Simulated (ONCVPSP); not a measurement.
# Fr, ONCV: configuration errors across variants

francium, optimised norm-conserving Vanderbilt (ONCV), made with ONCVPSP 4.0.1 (LDA (Perdew-Wang 92), scalar-relativistic). Core [Xe] 4f14 5d10 6s2, reference 6p6 7s1. Waves: 7s: rc 4.00 bohr, ncon 4, nbas 8, qcut 1.3 1/bohr, 2 projectors, debl 2.8 Ha; 6p: rc 3.35 bohr, ncon 3, nbas 8, qcut 5 1/bohr, 2 projectors, debl 1.4 Ha; d scattering state at 0.03 Ha: rc 3.95 bohr, ncon 4, nbas 8, qcut 2.1 1/bohr, 1 projector. Local part: polynomial inside 2.45 bohr (lpopt 5, dvloc0 0 Ha). Core correction: Teter function, fcfact 4, rcfact 1.25.

In the d channel the program set the typed energies aside and used 0.050 Ha.

All-electron excitation energies from the reference (eV): (1) 6p6 7s0 4.190; (2) 6p6 7s0.5 1.626; (3) 6p6 7s0 7p1 1.728.

Errors AE − PS in meV (a dash: test not solved or not reliable):

```csv
change,(1),(2),(3),bound ghosts,GHOST(+) flags above zero
base,+0.9,+0.6,-0.1,none,s
"core correction Teter function, fcfact 4, rcfact 0.98",+1.1,+0.6,+0.1,none,s
"core correction Teter function, fcfact 4, rcfact 1.14",+1.0,+0.6,0.0,none,s
"core correction Teter function, fcfact 4, rcfact 1.66",-5.7,-0.3,-4.4,none,s
"core correction Teter function, fcfact 4, rcfact 1.8",-16,-1.8,-10,none,s
"core correction Teter function, fcfact 4, rcfact 1.98",-44,-5.7,-23,none,s
```

**Question.** Give the same row for: core correction Teter function, fcfact 4, rcfact 1.36.

**Answer.** +0.6, +0.6, -0.3; bound ghosts: none; GHOST(+) flags above zero: s.

Cost: 5 timed runs behind this took 6 s of wall time each, on one thread (processor not recorded).
